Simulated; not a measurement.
Reactions of `NC([SiH3])[SiH2]O`.

Calculated with an electronic-structure code (gas phase, PBE0-D4/def2-TZVP geometries, no zero-point term in ΔE). CCSD(T)/CBS is the MP2 limit (def2-TZVPP, def2-QZVPP) plus CCSD(T) − MP2 in def2-TZVPP, frozen cores. This one scheme is used for every species. Double bonds are as drawn, so ΔE can hold a change between cis and trans. Functionals use def2-TZVPP. Elements past krypton have def2 core potentials. For Br, Ge, Sn outer-core shells are correlated without core-valence functions, which leaves a few kJ/mol of doubt a bond. Scalar relativity is left out up to krypton. One conformer a species, not always the lowest.

```json
{"reaction": "`NC([SiH3])[SiH2]O` + `C=N[SiH2]N` → `C=N[SiH2]N[SiH3]` + `NC[SiH2]O`", "PBE0-D4 (eV)": "-0.62", "CCSD/CBS(def2) (eV)": "-0.70", "MP2/CBS(def2) (eV)": "-0.68", "PBE-D4 (eV)": "-0.56", "CCSD(T)/CBS(def2) (eV)": "-0.67"}
{"reaction": "`NC([SiH3])[SiH2]O` + `[NH2][GeH2][OH]` → `O[SiH2][NH][GeH2][OH]` + `NC[SiH3]`", "PBE0-D4 (eV)": "-0.86", "CCSD/CBS(def2) (eV)": "-0.93", "MP2/CBS(def2) (eV)": "-0.93", "PBE-D4 (eV)": "-0.80", "CCSD(T)/CBS(def2) (eV)": "-0.92"}
{"reaction": "`NC([SiH3])[SiH2]O` + `[NH2][SnH2][OH]` → `[OH][SnH2][NH][SiH3]` + `NC[SiH2]O`", "PBE0-D4 (eV)": "-0.71", "CCSD/CBS(def2) (eV)": "-0.81", "MP2/CBS(def2) (eV)": "-0.80", "PBE-D4 (eV)": "-0.65", "CCSD(T)/CBS(def2) (eV)": "-0.78"}
{"reaction": "`NC([SiH3])[SiH2]O` + `[SiH3]Cl` → `O[SiH2][SiH2]Cl` + `NC[SiH3]`", "PBE0-D4 (eV)": "-0.01", "CCSD/CBS(def2) (eV)": "0.07", "MP2/CBS(def2) (eV)": "0.15", "PBE-D4 (eV)": "-0.03", "CCSD(T)/CBS(def2) (eV)": "0.09"}
{"reaction": "`NC([SiH3])[SiH2]O` + `F/C=C(\\F)Br` → `F/C(Br)=C\\[SiH3]` + `NC(F)[SiH2]O`", "PBE0-D4 (eV)": "-0.60", "CCSD/CBS(def2) (eV)": "-0.65", "MP2/CBS(def2) (eV)": "-0.68", "PBE-D4 (eV)": "-0.61", "CCSD(T)/CBS(def2) (eV)": "-0.64"}
{"reaction": "`NC([SiH3])[SiH2]O` + `S[SiH](Cl)Cl` → `O[SiH2]S[SiH](Cl)Cl` + `NC[SiH3]`", "PBE0-D4 (eV)": "-0.85", "CCSD/CBS(def2) (eV)": "-0.83", "MP2/CBS(def2) (eV)": "-0.89", "PBE-D4 (eV)": "-0.83", "CCSD(T)/CBS(def2) (eV)": "-0.84"}
{"reaction": "`NC([SiH3])[SiH2]O` + `CN[SiH2]F` → `CN([SiH2]O)[SiH2]F` + `NC[SiH3]`", "PBE0-D4 (eV)": "-0.69", "CCSD/CBS(def2) (eV)": "-0.77", "MP2/CBS(def2) (eV)": "-0.78", "PBE-D4 (eV)": "-0.65", "CCSD(T)/CBS(def2) (eV)": "-0.76"}
{"reaction": "`NC([SiH3])[SiH2]O` + `OCO` → `OCO[SiH3]` + `NC[SiH2]O`", "PBE0-D4 (eV)": "-0.79", "CCSD/CBS(def2) (eV)": "-0.91", "MP2/CBS(def2) (eV)": "-0.88", "PBE-D4 (eV)": "-0.73", "CCSD(T)/CBS(def2) (eV)": "-0.87"}
{"reaction": "`NC([SiH3])[SiH2]O` + `CO[SiH](O)Cl` → `O[SiH2][SiH](O)Cl` + `COC(N)[SiH3]`", "PBE0-D4 (eV)": "1.80", "CCSD/CBS(def2) (eV)": "2.01", "MP2/CBS(def2) (eV)": "2.11", "PBE-D4 (eV)": "1.68", "CCSD(T)/CBS(def2) (eV)": "1.99"}
```

Largest T1 diagnostic: 0.013, for `[NH2][SnH2][OH]`.

Wall-clock times of runs on species here (5 to 14 atoms): PBE-D4/def2-TZVPP single point (23 runs), 1.1 to 5.5 s each on 2 to 4 threads, plus one NVIDIA H100 GPU for 3 of the runs; CCSD(T)/def2-QZVPP single point (2 runs), 3.1 to 24 s each on 2 threads, plus one NVIDIA H100 GPU for one of the runs; PBE0-D4/def2-TZVP relaxation (23 runs), 5.5 to 85 s each on 2 to 4 threads, plus one NVIDIA H100 GPU for 4 of the runs; PBE0-D4/def2-TZVP vibrational analysis (13 runs), 13 s to 3.5 min each on 2 to 4 threads, plus one NVIDIA H100 GPU for one of the runs. They ran on various AMD EPYC, Arm Neoverse and Intel Xeon processors (where recorded). Some hosts and some GPUs were shared, and the program was a development build.
